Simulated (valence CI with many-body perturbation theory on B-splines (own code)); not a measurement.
**Forbidden lines of Th¹⁸⁺**

Calculated by valence CI with perturbative core correlation (CI+MBPT): four valence electrons over a frozen Dirac-Fock core [Xe] 4f14, a basis of 7 s, 7 p, 8 d, 6 f, 4 g, 1 h functions for each j, with the one-electron correlation potential Σ1 (screened to all orders), the two-electron term Σ2, the three-electron term Σ3, Breit, model QED; selected single and double excitations, second order for the rest, scaled by the run's own slope (own B-spline code, finite nucleus).

No measured spectrum was set against this ion. As an estimate, terms of the open shell hold to 2 to 4 % of their energy, and close levels can change places. Excitations out of the core, of the other parity, are not computed and may begin above about 71.3 eV (a cautious bound); beyond it only levels of the ground parity were kept, without lifetimes.

Lines 51 to 100 of 119 in falling wavelength, among levels below 71.33 eV, chosen from the decays that carry over 1 % of a level's rate. Wavelengths and rates use the calculated energies, so an error of 3000 cm⁻¹ moves a line at 143.6 nm by 4.3 % and its rate by three times that or more. Electric multipoles are in the length gauge, E1 and E2 with the static RPA response of the core. S is in atomic units (e²a₀⁴ for E2 and M2, e²a₀⁶ for E3), for M1 in squared Bohr magnetons. Weak lines are less certain than strong ones. Lines between different terms over intervals too small for the method are left out, as are lines whose strength nearly cancels.

Levels are named by their leading jj configuration (3d3/2^4 stands for four electrons in 3d with j = 3/2), which in mixed levels can hold well under half, so a name can repeat and another be missing. Letters in brackets count levels of one name in rising energy.

```
λ vac (nm)                      Upper                      Lower  Type   A (s⁻¹)  S (a.u.)
     143.6  (5d3/2^2 5d5/2^2) J=3 [b]        (5d3/2^3 5d5/2) J=3    M1  5.43e+02  4.17e-01
     143.2    (5d3/2 5d5/2^3) J=2 [a]  (5d3/2^2 5d5/2^2) J=2 [b]    M1  2.44e+03  1.33e+00
     142.5    (5d3/2 5d5/2^3) J=3 [a]  (5d3/2^2 5d5/2^2) J=3 [a]    M1  4.81e+03  3.61e+00
     142.4    (5d3/2 5d5/2^3) J=4 [a]  (5d3/2^2 5d5/2^2) J=3 [a]    M1  2.77e+03  2.67e+00
     142.2  (5d3/2^2 5d5/2^2) J=4 [b]        (5d3/2^3 5d5/2) J=3    M1  9.51e+02  9.13e-01
     141.8  (5d3/2^2 5d5/2^2) J=2 [d]  (5d3/2^2 5d5/2^2) J=2 [a]    M1  2.43e+01  1.29e-02
     140.4  (5d3/2^2 5d5/2^2) J=0 [b]      (5d3/2^2 5d5/2^2) J=1    M1  3.85e+03  3.95e-01
     139.8        (5d3/2 5d5/2^3) J=5      (5d3/2^2 5d5/2^2) J=5    M1  1.78e+03  1.98e+00
     139.5  (5d3/2^2 5d5/2^2) J=2 [b]        (5d3/2^3 5d5/2) J=3    M1  1.80e+01  9.07e-03
     139.1    (5d3/2 5d5/2^3) J=2 [a]  (5d3/2^2 5d5/2^2) J=3 [b]    M1  3.17e+03  1.58e+00
     138.1    (5d3/2 5d5/2^3) J=4 [a]  (5d3/2^2 5d5/2^2) J=4 [a]    M1  7.44e+03  6.54e+00
     137.7  (5d3/2^2 5d5/2^2) J=2 [a]        (5d3/2^3 5d5/2) J=1    M1  6.76e+03  3.28e+00
     137.0    (5d3/2 5d5/2^3) J=4 [b]  (5d3/2^2 5d5/2^2) J=4 [c]    M1  2.43e+03  2.08e+00
     136.5    (5d3/2 5d5/2^3) J=3 [b]  (5d3/2^2 5d5/2^2) J=2 [b]    M1  1.45e+03  9.55e-01
     135.2    (5d3/2 5d5/2^3) J=3 [a]  (5d3/2^2 5d5/2^2) J=2 [a]    M1  7.05e+03  4.52e+00
     135.2        (5d3/2 5d5/2^3) J=6      (5d3/2^2 5d5/2^2) J=5    M1  3.06e+03  3.64e+00
     134.9        (5d3/2^3 5d5/2) J=2              (5d3/2^4) J=0    E2  7.28e+00  1.45e-01
     134.5    (5d3/2 5d5/2^3) J=1 [b]  (5d3/2^2 5d5/2^2) J=2 [c]    M1  2.75e+03  7.43e-01
     134.0    (5d3/2 5d5/2^3) J=3 [b]  (5d3/2^2 5d5/2^2) J=4 [b]    M1  1.04e+03  6.49e-01
     133.9    (5d3/2 5d5/2^3) J=3 [c]  (5d3/2^2 5d5/2^2) J=2 [c]    M1  1.96e+03  1.22e+00
     132.9    (5d3/2 5d5/2^3) J=3 [b]  (5d3/2^2 5d5/2^2) J=3 [b]    M1  3.04e+03  1.85e+00
     132.3  (5d3/2^2 5d5/2^2) J=3 [b]        (5d3/2^3 5d5/2) J=4    M1  2.78e+03  1.67e+00
     131.2  (5d3/2^2 5d5/2^2) J=3 [b]        (5d3/2^3 5d5/2) J=2    M1  1.43e+02  8.38e-02
     131.2  (5d3/2^2 5d5/2^2) J=4 [b]        (5d3/2^3 5d5/2) J=4    M1  4.54e+01  3.42e-02
     127.8  (5d3/2^2 5d5/2^2) J=2 [b]        (5d3/2^3 5d5/2) J=2    M1  9.94e+02  3.85e-01
     125.4    (5d3/2 5d5/2^3) J=2 [a]      (5d3/2^2 5d5/2^2) J=1    M1  1.67e+03  6.10e-01
     122.1    (5d3/2 5d5/2^3) J=1 [a]  (5d3/2^2 5d5/2^2) J=2 [a]    M1  6.40e+03  1.30e+00
     121.8        (5d3/2 5d5/2^3) J=5  (5d3/2^2 5d5/2^2) J=4 [a]    M1  9.76e+02  7.19e-01
     120.8    (5d3/2 5d5/2^3) J=2 [b]  (5d3/2^2 5d5/2^2) J=2 [c]    M1  2.88e+03  9.42e-01
     117.2    (5d3/2 5d5/2^3) J=1 [a]  (5d3/2^2 5d5/2^2) J=0 [a]    M1  6.33e+03  1.13e+00
     108.8  (5d3/2^2 5d5/2^2) J=2 [c]        (5d3/2^3 5d5/2) J=3    M1  6.19e+03  1.48e+00
     107.9    (5d3/2 5d5/2^3) J=2 [a]  (5d3/2^2 5d5/2^2) J=3 [a]    M1  3.22e+03  7.50e-01
     105.7    (5d3/2 5d5/2^3) J=1 [b]  (5d3/2^2 5d5/2^2) J=2 [b]    M1  2.49e+02  3.28e-02
     104.1    (5d3/2 5d5/2^3) J=3 [b]  (5d3/2^2 5d5/2^2) J=3 [a]    M1  9.69e+02  2.84e-01
     103.9    (5d3/2 5d5/2^3) J=3 [c]  (5d3/2^2 5d5/2^2) J=4 [b]    M1  2.99e+02  8.69e-02
     102.9  (5d3/2^2 5d5/2^2) J=4 [c]        (5d3/2^3 5d5/2) J=3    M1  1.96e+03  7.14e-01
     101.8    (5d3/2 5d5/2^3) J=3 [b]  (5d3/2^2 5d5/2^2) J=4 [a]    M1  1.16e+03  3.17e-01
     101.5  (5d3/2^2 5d5/2^2) J=2 [c]        (5d3/2^3 5d5/2) J=2    M1  1.81e+03  3.50e-01
     100.8  (5d3/2^2 5d5/2^2) J=2 [b]        (5d3/2^3 5d5/2) J=1    M1  3.40e+02  6.45e-02
     100.2    (5d3/2 5d5/2^3) J=3 [b]  (5d3/2^2 5d5/2^2) J=2 [a]    M1  1.97e+02  5.13e-02
     99.95        (5d3/2 5d5/2^3) J=0      (5d3/2^2 5d5/2^2) J=1    M1  4.07e+03  1.51e-01
     99.56    (5d3/2 5d5/2^3) J=4 [b]  (5d3/2^2 5d5/2^2) J=3 [b]    M1  2.34e+03  7.69e-01
     97.05    (5d3/2 5d5/2^3) J=2 [b]  (5d3/2^2 5d5/2^2) J=2 [b]    M1  2.58e+02  4.38e-02
     95.69    (5d3/2 5d5/2^3) J=1 [b]      (5d3/2^2 5d5/2^2) J=1    M1  1.40e+03  1.37e-01
     95.17    (5d3/2 5d5/2^3) J=2 [b]  (5d3/2^2 5d5/2^2) J=3 [b]    M1  8.12e+02  1.30e-01
     88.62    (5d3/2 5d5/2^3) J=4 [b]      (5d3/2^2 5d5/2^2) J=5    M1  3.31e+03  7.68e-01
     88.53    (5d3/2 5d5/2^3) J=2 [b]      (5d3/2^2 5d5/2^2) J=1    M1  1.50e+03  1.93e-01
     86.51  (5d3/2^2 5d5/2^2) J=2 [d]        (5d3/2^3 5d5/2) J=3    M1  5.68e+01  6.81e-03
     86.51  (5d3/2^2 5d5/2^2) J=2 [d]        (5d3/2^3 5d5/2) J=3    E2  4.71e+01  1.02e-01
     84.93    (5d3/2 5d5/2^3) J=3 [c]  (5d3/2^2 5d5/2^2) J=3 [a]    M1  6.96e+02  1.11e-01
```

Time and hardware: the calculation behind this took 5.2 min (wall time) on one thread of Intel Xeon at 2.3 GHz. The host was shared, so the time is rough.
